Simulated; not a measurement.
Species: Lr100+. Configuration: [He] 2s1 (the NIST ground configuration).

All-electron calculation, scalar-relativistic Kohn-Sham, SCAN, spin-polarised, spherical densities, finite nucleus; open shells are filled with parallel spins first (spin-orbit coupling, left out, can overturn this in heavy ions); meta-GGA in the generalised Kohn-Sham scheme; Fermi nuclear charge, rms radius 5.95 fm (estimated from 0.836 A^(1/3) + 0.57 fm). Program: a radial shooting solver on a logarithmic mesh with Libxc functionals.

Energy parts (eV):
| part | energy |
|---|---|
| total | -388276.99 |
| kinetic | 572745.83 |
| electron-nucleus | -964745.72 |
| Hartree | 6451.58 |
| exchange-correlation | -2728.69 |

Orbitals (lengths in bohr, moments of r in powers of bohr):
| orbital | occ. | eigenvalue (eV) | <r^2> |
|---|---|---|---|
| 1s up | 1 | -169567.1 | 0.0001852 |
| 1s down | 1 | -169517.3 | 0.0001851 |
| 2s up | 1 | -43682.34 | 0.002560 |

The highest occupied level is 2s up at -43682 eV. Spin moment in Bohr magnetons: 1.

Empty levels of this run are not shown, since the potential may be unsettled where no density lies.

Cost: the calculation behind this took 0.1 s (wall time) on one thread (processor not recorded).
